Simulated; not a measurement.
`[AlH2][SiH]([SiH3])[SiH3]` + `CBC` → `CB[CH2][AlH2]` + `[SiH3][SiH2][SiH3]`  (formal exchange of groups at the Al–Si bond)

Computed with an electronic-structure code on PBE0-D4/def2-TZVP structures; ΔE is electronic, products minus reactants. CCSD(T)/CBS is the MP2 limit (def2-TZVPP, def2-QZVPP) plus CCSD(T) − MP2 in def2-TZVPP, frozen cores. Functionals use def2-TZVPP. B3LYP here is the variant with VWN-RPA as its local correlation; programs differ in this. Each species was taken in one conformer, which may not be the lowest.

```
             level  ΔE (kcal/mol)  difference from CCSD(T)/CBS
            PBE-D4           -0.1                          2.0
           PBE0-D4           -0.1                          2.0
           ωB97M-V           -3.5                         -1.4
            B2PLYP           -2.7                         -0.6
               PBE           -0.3                          1.8
            r2SCAN           -1.6                          0.5
              PBE0           -0.3                          1.8
             B3LYP           -2.4                         -0.3
     HF/def2-TZVPP           -2.2                         -0.1
    MP2/def2-TZVPP           -3.3                         -1.2
SCS-MP2/def2-TZVPP           -3.3                         -1.2
   CCSD/def2-TZVPP           -2.2                         -0.1
CCSD(T)/def2-TZVPP           -2.1                          0.0
    MP2/def2-QZVPP           -3.3                         -1.2
SCS-MP2/def2-QZVPP           -3.3                         -1.2
      HF/CBS(def2)           -2.4                         -0.3
       CCSD(T)/CBS           -2.1                            0
```

Largest T1 diagnostic among the species: 0.014.

CCSD(T)/CBS has its own doubt, a few kJ/mol and more with outer-core shells, so smaller differences from it don't rank the levels.

Wall times of runs on species here (10 to 13 atoms): PBE-D4/def2-TZVPP single point (4 runs), 1.1 to 3 s each; PBE0-D4/def2-TZVPP single point (4 runs), 1.4 to 3.7 s each; wB97M-V/def2-TZVPP single point (4 runs), 4.3 to 14 s each; MP2/def2-QZVPP single point (4 runs), 8.5 to 25 s each; CCSD(T)/def2-TZVPP single point (4 runs), 15 s to 5.4 min each; PBE0-D4/def2-TZVP vibrational analysis (3 runs), 52 s to 2.7 min each. They ran on 2 to 4 threads of various AMD EPYC, Arm Neoverse and Intel Xeon processors (where recorded). Some hosts were shared with other jobs. The program was a development build.
